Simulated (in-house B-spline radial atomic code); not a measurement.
Og⁷⁺. Computed with a B-spline radial atomic code. Model: all-electron spherical atom, spin shells full or empty, radial basis limit, no spin-orbit coupling, Breit or QED, empty-state partial waves extrapolated as (l+1/2)^-4, RPA, G0W0 and static COHSEX of the highest shell as one setting changes (uncorrelated shells keep exact exchange).

Configuration taken from the isoelectronic series.

Empty levels are discrete states of a finite basis, so the steps are uneven.

Without the two-electron picture change, core correlation of heavy ions comes too large.

Given: element Og; charge 7; filled core Rn; hamiltonian one-electron scalar X2C; mean-field start Hartree-Fock; highest l of empty states 9; nuclear rms radius 6.1352 fm; lowest nl shells left uncorrelated 0; highest mean-field shell 7s up; box radius 8.41 bohr.

Shell: 5f 7 7, 6d 5 5, 7s 1 0 (electrons up and down).

```tsv
highest empty level kept (hartree)	RPA correlation energy (hartree)	G0W0 level (eV)	G0W0 minus most complete (meV)	COHSEX level (eV)	linearised minus solved G0W0 (meV)
21.33	-2.5998	-107.64	363.6	-109.07	0
42.67	?	?	?	?	?
74.67	-4.5579	-107.89	119.1	-109.63	0
128	-5.3275	-107.93	73.3	-109.74	0
213.33	-6.1636	-107.96	50.9	-109.79	0
384	?	?	?	?	?
640	-8.0073	-107.99	16	-109.89	0
1280	-8.7664	-108	9.1	-109.91	0
2560	-9.4034	-108	4.9	-109.92	0
5333.3	-9.9498	-108.01	2.7	-109.93	0
12800	-10.24	-108.01	1.5	-109.93	0
42667	-10.606	-108.01	0	-109.93	0
```

(1) What follows for highest empty level kept = 42.67?

(2) What follows for highest empty level kept = 384?

Answers

(1) RPA correlation energy -3.435 hartree; G0W0 level -107.8 eV; G0W0 minus most complete 212.5 meV; COHSEX level -109.42 eV; linearised minus solved G0W0 0 meV.

(2) RPA correlation energy -7.1756 hartree; G0W0 level -107.98 eV; G0W0 minus most complete 28 meV; COHSEX level -109.85 eV; linearised minus solved G0W0 0 meV.

Time and hardware: 12 timed runs behind this needed 6.1 to 13 s of wall time each (median 9.9 s), on one thread of Arm Neoverse N1. The hosts were shared with other jobs.
